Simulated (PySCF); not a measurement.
All values below come from B3LYP-D3(BJ)/def2-TZVP // TPSS-D3(BJ)/def2-SVP in PySCF 2.14.0. Gas-phase values, no solvent. One relaxed conformer stands for a flexible species; it need not be the lowest. B3LYP has the VWN-RPA correlation part, as in Gaussian. 

Reference species: [Zn(N(CH3)2)(Br)] (neutral, multiplicity 1).

* **LUMO**: -1.31 eV
* **charge on the central atom (meta-Löwdin)**: 1.14 e

Changed species: [Zn(Br)2] (2 of 2 N(CH3)2 replaced by Br; the reference has 1 of 2 N(CH3)2 replaced by Br).

Question: What does the change do to the LUMO and charge on the central atom (meta-Löwdin)?

Answer: the LUMO drops by 0.86 eV, to -2.17 eV; the charge on the central atom (meta-Löwdin) rises by 0.03 e, to 1.17 e.
